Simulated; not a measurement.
Input (B3LYP-D3(BJ)/def2-TZVP):

Input:
```yaml
crystal:
  periodic: [false, false, false]
  atoms:
    - {symbol: Ge, position_ang: [-0.00500216, 0.01891009, 0.91283081]}
    - {symbol: Cl, position_ang: [1.07401462, 1.27358308, -0.47795226]}
    - {symbol: Cl, position_ang: [-1.05350534, -1.25163625, -0.48686264]}
basis:
  gaussian:
    orbitals: def2-TZVP
hamiltonian:
  xc: b3lyp
  dispersion: d3bj
relax: {f_tol: 0.002, max_steps: 150}
```

Output:

```
WARN dft: RAYON_NUM_THREADS=1 ignored (pool sized by the plan → 1); use --threads N
Functional definition: B3LYP
integrals: 0.05 GiB planned
915 factors; their error is unknown
mean field: 0.48 GiB planned
mean field evaluation 1: about -81567.1897 eV, gradient 2.6e1 eV
mean field evaluation 2: about -81564.9931 eV, gradient 4.2e1 eV
mean field evaluation 4: about -81568.4722 eV, gradient 1.0e0 eV
mean field evaluation 8: about -81568.7509 eV, gradient 1.2e-1 eV
mean field evaluation 16: about -81568.7509 eV, gradient 1.7e-5 eV
mean field -81568.75094347 eV, -2997.5963078875 hartree, gradient 1.7e-5 eV, S^2 0.000000; 0 other end points of the search recorded, 0 dependent functions left out
the calculation of the forces begins
reference -81568.75116401 eV, -2997.5963159922 hartree; 33, 33 occupied and 89, 89 virtual orbitals, 915 factors
relax step   1: F+E_penalty+E_count = -81568.93194417 eV  Δ(F+E_penalty+E_count) = +0.000e0 eV  max|allowed force component| = 7.922e-1 eV/Å  Δτ_max = 0.0000 Å  (26 SCF iters, accepted)
these checks for a lower state are left out or cut short: starts, cluster_reference, orbital_swaps, neighbouring_geometries, increment
integrals: 0.05 GiB planned
915 factors; their error is unknown
mean field: 0.48 GiB planned
mean field -81568.78123490 eV, -2997.5974210769 hartree, gradient 4.7e-5 eV, S^2 0.000000; 0 other end points of the search recorded, 0 dependent functions left out
the calculation of the forces begins
reference -81568.78145749 eV, -2997.5974292569 hartree; 33, 33 occupied and 89, 89 virtual orbitals, 915 factors
relax step   2: F+E_penalty+E_count = -81568.95959304 eV  Δ(F+E_penalty+E_count) = -2.765e-2 eV  max|allowed force component| = 1.748e-1 eV/Å  Δτ_max = 0.0459 Å  (25 SCF iters, accepted)
these checks for a lower state are left out or cut short: starts, cluster_reference, orbital_swaps, neighbouring_geometries, increment
integrals: 0.05 GiB planned
915 factors; their error is unknown
mean field: 0.48 GiB planned
mean field -81568.78218637 eV, -2997.5974560426 hartree, gradient 4.2e-5 eV, S^2 0.000000; 0 other end points of the search recorded, 0 dependent functions left out
the calculation of the forces begins
reference -81568.78240886 eV, -2997.5974642190 hartree; 33, 33 occupied and 89, 89 virtual orbitals, 915 factors
relax step   3: F+E_penalty+E_count = -81568.96070872 eV  Δ(F+E_penalty+E_count) = -1.116e-3 eV  max|allowed force component| = 2.975e-3 eV/Å  Δτ_max = 0.0105 Å  (27 SCF iters, accepted)
these checks for a lower state are left out or cut short: starts, cluster_reference, orbital_swaps, neighbouring_geometries, increment
integrals: 0.05 GiB planned
915 factors; their error is unknown
mean field: 0.48 GiB planned
mean field evaluation 32: about -81568.7823 eV, gradient 2.6e-5 eV
mean field -81568.78225069 eV, -2997.5974584066 hartree, gradient 2.6e-5 eV, S^2 0.000000; 0 other end points of the search recorded, 0 dependent functions left out
the calculation of the forces begins
reference -81568.78247323 eV, -2997.5974665846 hartree; 33, 33 occupied and 89, 89 virtual orbitals, 915 factors
relax step   4: F+E_penalty+E_count = -81568.96071399 eV  Δ(F+E_penalty+E_count) = -5.272e-6 eV  max|allowed force component| = 1.200e-4 eV/Å  Δτ_max = 0.0011 Å  (20 SCF iters, accepted)
integrals: 0.05 GiB planned
915 factors; their error is unknown
mean field: 0.48 GiB planned
mean field -81568.78225069 eV, -2997.5974584066 hartree, gradient 2.6e-5 eV, S^2 0.000000; 1 other end points of the search recorded, 0 dependent functions left out
the calculation of the forces begins
reference -81568.78247323 eV, -2997.5974665846 hartree; 33, 33 occupied and 89, 89 virtual orbitals, 915 factors
Total energy: -81568.96093653 eV, -2997.6040249899 hartree
Atom 0 at    -0.005113     0.018968     0.923005 Å, force    -0.000001     0.000001     0.000120 eV/Å
Atom 1 at     1.101958     1.306654    -0.482922 Å, force     0.000047     0.000055    -0.000060 eV/Å
Atom 2 at    -1.081337    -1.284766    -0.492066 Å, force    -0.000046    -0.000056    -0.000060 eV/Å
Dipole moment:    -0.005004     0.002602     0.457535 e Å
```
